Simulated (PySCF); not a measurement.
Results of a calculation; reference values are marked as such.
SiGeBH5O3F

The system: SiGeBH5O3F, a small molecule (built as: Ge site whose three back bonds go to SiH3, F, OB(OH)2); neutral, doublet. The structure, one conformer, was relaxed in the gas phase by PBE0-D3(BJ)/def2-SVP. No frequency run checks that it is a minimum.

SMILES: OB(O)[O][Ge]([F])[SiH3]

```xyz
12

Ge   -0.050   -1.381   -1.040
Si   -1.948   -0.792    0.381
F     0.515   -2.960   -0.538
O     1.386   -0.388   -0.603
B     1.302    0.916   -0.218
O     2.415    1.652    0.058
O     0.065    1.496   -0.093
H    -2.826   -1.999    0.428
H    -2.677    0.338   -0.258
H    -1.475   -0.447    1.753
H     3.214    1.129   -0.061
H     0.115    2.409    0.206
```
Atom numbers follow the order of the file, from 1.

EPR values by unrestricted B3LYP, IGLO-III on B F O Si, def2-TZVP-core on Ge, pcH-1 on H (-core: s and p functions uncontracted, three tight s functions added).

Problem. Predict g and the largest hyperfine couplings. Where does the spin sit?

Solution. g = 1.9891, 2.0025, 2.0035. The spin sits on Ge1 (66 %, bonded to 1 F + 1 O + 1 Si) by Mulliken populations.
| atom | isotope | isotropic (MHz) | dipolar, principal values (MHz) |
| --- | --- | --- | --- |
| F3 | 19F | 132.8 | -134.2, -123.0, 257.2 |
| Ge1 | 73Ge | -262.6 | -51.0, 24.5, 26.5 |
| Si2 | 29Si | -200.4 | -57.6, 27.7, 29.9 |
| H10 | 1H | 53.5 | -4.1, 0.4, 3.7 |
| O4 | 17O | -31.5 | -22.6, 10.7, 11.8 |
| H8 | 1H | 6.1 | -3.7, -0.6, 4.3 |

Problem. How do the isotropic couplings move with BHandHLYP?

Solution. F3 132.8 to 160.1 MHz, Ge1 -262.6 to -278.4 MHz, Si2 -200.4 to -199.3 MHz, H10 53.5 to 53.9 MHz.

Hyperfine couplings lack scalar relativity, which matters from Cu on.

Run times: of two timed runs behind this (inputs of 12 atoms), the shorter needed 5.1 min of wall time and the longer 5.2 min, on one thread of Arm Neoverse V1. The hosts were shared with other jobs.
